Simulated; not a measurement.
Born–Oppenheimer molecular dynamics of CH9NO2Si (14 atoms, charge 0, multiplicity 1). It starts at the highest image of a converged band. Of that band: The profile has 2 maxima (images 2, 4) with wells between them (image 3): this band takes more than one step, which may be the mechanism or a detour left from its start path. A vibrational analysis at the climbing image gives one clearly imaginary mode, 442i cm⁻¹, and a faint second one (31i cm⁻¹) that may be numerical noise or a soft torsion: probably a first-order saddle point.

Level of theory: RKS PBE-D4/6-31G.

```
ensemble                      : NVE (velocity Verlet)
time step                     : 0.5 fs
steps asked                   : 150
starting velocities drawn for : 300 K
seed                          : 9070
```

First frame:

```xyz
14
Properties=species:S:1:pos:R:3
Si -1.039 0.490 -0.369
O 0.932 0.375 -0.261
C 1.693 -0.772 0.204
H -2.394 0.707 0.306
H -1.012 1.274 -1.663
N -1.221 -1.272 -0.507
H 0.732 1.404 0.522
O -0.257 1.830 0.918
H 2.427 -0.441 0.959
H 1.030 -1.533 0.651
H 2.238 -1.218 -0.646
H -2.051 -1.724 -0.135
H -0.574 -1.893 -0.986
H -0.503 2.774 1.007
```

(1) How far do the bonds stretch over the last three quarters of this one trajectory? (Pairs bonded in most of those frames.)

Results:

(1) 
```csv
bond,mean (Å),spread (Å),shortest,longest
Si1–O2,1.901,0.067,1.82,2.02
Si1–H4,1.536,0.042,1.46,1.59
Si1–H5,1.521,0.034,1.47,1.57
Si1–N6,1.773,0.011,1.75,1.79
Si1–O8,2.138,0.054,2.09,2.30
O2–C3,1.455,0.017,1.42,1.48
C3–H9,1.106,0.016,1.08,1.13
C3–H10,1.106,0.011,1.09,1.13
C3–H11,1.114,0.048,1.04,1.18
N6–H12,1.017,0.004,1.01,1.03
N6–H13,1.018,0.003,1.01,1.02
H7–O8,1.070,0.066,0.97,1.19
O8–H14,0.982,0.007,0.97,1.00
```

Mean temperature of the second half: 211 K. The conserved energy stayed within 0.19 meV per atom of its start (net change 0.12 meV per atom), so the integration is sound. A run of 0.075 ps of so small a system gives no equilibrium averages. The orbitals stay closed-shell, which can raise the energy where a bond breaks towards radicals; this wasn't checked here. Limits of this set-up: no polarisation functions.

Time of the run: 7.3 min on 1 thread of Intel(R) Xeon(R) Platinum 8488C (Sapphire Rapids), on a shared host, peak memory 0.14 GiB.
